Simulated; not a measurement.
Results of a calculation; reference values are marked as such.
Problem. All-electron atom: Rn II in [Xe] 4f14 5d10 6s1.5 6p5.5 (fractional occupations, a model configuration). Level of theory: scalar-relativistic Kohn-Sham, PBEsol, spin-polarised, spherical densities, point nucleus; open shells are filled with parallel spins first (spin-orbit coupling, left out, can overturn this in heavy ions) (a radial shooting solver on a logarithmic mesh with Libxc functionals). Some entries of the table are withheld. Estimate them.

orbital,occ.,eigenvalue (Ry),<1/r> (bohr^-1)
1s up,1,-7249.194,109.5
1s down,1,-7249.191,109.5
2s up,1,-1320.682,25.74
2s down,1,-1320.681,25.74
2p up,3,-1119.626,22.18
2p down,3,-1119.624,22.18
3s up,1,-324.4575,9.523
3s down,1,-324.4560,9.523
3p up,3,-267.6362,8.504
3p down,3,-267.6346,8.504
3d up,5,-213.3053,7.948
3d down,5,-213.3037,7.948
4s up,1,-77.90152,4.126
4s down,1,-77.89905,4.126
4p up,3,-59.30502,3.679
4p down,3,-59.30230,3.679
4d up,5,-38.91621,3.317
4d down,5,-38.91315,3.317
4f up,7,-16.68846,2.951
4f down,7,-16.68517,2.951
5s up,1,-15.57938,1.793
5s down,1,-15.57315,1.793
5p up,3,-10.14583,1.544
5p down,3,-10.13840,1.545
5d up,5,-4.15374,1.222
5d down,5,-4.13784,1.225
6s up,1,-2.32755,(1)
6s down,0.5,-2.27890,(2)
6p up,3,(3),0.5486
6p down,2.5,(4),0.5446

Solution. 
(1) 6s up <1/r> (bohr^-1): 0.7086
(2) 6s down <1/r> (bohr^-1): 0.7090
(3) 6p up eigenvalue (Ry): -1.22169
(4) 6p down eigenvalue (Ry): -1.17739

Cost: the calculation behind this took 0.54 s of wall time on one thread (processor not recorded).
